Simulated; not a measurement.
Species: B I. Configuration: [He] 2s2 2p1. Calculated with a radial shooting solver on a logarithmic mesh with Libxc functionals: Dirac Kohn-Sham, BLYP, spin-unpolarised, spherical densities, finite nucleus; open shells fill j = l - 1/2 first; Fermi nuclear charge, rms radius 2.406 fm.

Normalised radial functions P(r) = r R(r) (large component), r in bohr:

| r | 1s1/2 | 2s1/2 |
|---|---|---|
| 0.01912 | 0.3633 | 0.0798 |
| 0.02122 | 0.3988 | 0.0876 |
| 0.02373 | 0.4405 | 0.0967 |
| 0.02633 | 0.4824 | 0.1059 |
| 0.02945 | 0.5311 | 0.1165 |
| 0.03268 | 0.5799 | 0.1272 |
| 0.03655 | 0.6361 | 0.1394 |
| 0.04056 | 0.6917 | 0.1515 |
| 0.04501 | 0.7507 | 0.1643 |
| 0.05034 | 0.8175 | 0.1787 |
| 0.05586 | 0.8825 | 0.1926 |
| 0.06248 | 0.9550 | 0.2080 |
| 0.06932 | 1.0242 | 0.2226 |
| 0.07754 | 1.0998 | 0.2383 |
| 0.08604 | 1.1702 | 0.2526 |
| 0.09623 | 1.2446 | 0.2673 |
| 0.1068 | 1.3113 | 0.2799 |
| 0.1194 | 1.3785 | 0.2918 |
| 0.1325 | 1.4350 | 0.3008 |
| 0.1482 | 1.4871 | 0.3074 |
| 0.1645 | 1.5255 | 0.3100 |
| 0.1825 | 1.5522 | 0.3084 |
| 0.2041 | 1.5657 | 0.3012 |
| 0.2265 | 1.5621 | 0.2885 |
| 0.2534 | 1.5394 | 0.2674 |
| 0.2811 | 1.4997 | 0.2403 |
| 0.3144 | 1.4366 | 0.2022 |
| 0.3489 | 1.3595 | 0.1582 |
| 0.3902 | 1.2582 | 0.1013 |
| 0.433 | 1.1495 | 0.0397 |
| 0.4843 | 1.0202 | -0.0352 |
| 0.5374 | 0.8929 | -0.1117 |
| 0.5963 | 0.7631 | -0.1934 |
| 0.667 | 0.6256 | -0.2849 |
| 0.7401 | 0.5048 | -0.3705 |
| 0.8278 | 0.3864 | -0.4600 |
| 0.9185 | 0.2907 | -0.5377 |
| 1.027 | 0.2050 | -0.6117 |
| 1.14 | 0.1418 | -0.6678 |
| 1.275 | 0.0904 | -0.7107 |
| 1.415 | 0.0563 | -0.7318 |
| 1.583 | 0.0317 | -0.7328 |
| 1.756 | 0.0174 | -0.7136 |
| 1.964 | 0.0084 | -0.6729 |
| 2.179 | 0.0039 | -0.6192 |
| 2.418 | 0.0017 | -0.5539 |
| 2.705 | 0.0006 | -0.4753 |
| 3.001 | 0.0002 | -0.3992 |
| 3.357 | 0.0001 | -0.3189 |
| 3.725 | 0.0000 | -0.2495 |
| 4.166 | 0.0000 | -0.1835 |
| 4.623 | 0.0000 | -0.1320 |
| 5.171 | 0.0000 | -0.0878 |
| 5.738 | 0.0000 | -0.0570 |
| 6.418 | 0.0000 | -0.0337 |
| 7.121 | 0.0000 | -0.0194 |
| 7.965 | 0.0000 | -0.0099 |
| 8.838 | 0.0000 | -0.0049 |

1s1/2: eigenvalue -181.05 eV, 0 radial nodes, <r> = 0.329 bohr, 90 % of the charge inside 0.593 bohr. 2s1/2: eigenvalue -9.300 eV, 1 radial node at r = 0.460 bohr, <r> = 1.95 bohr, 90 % of the charge inside 3.13 bohr.

Time and hardware: the calculation behind this took 0.04 s (wall time) on one thread (processor not recorded).
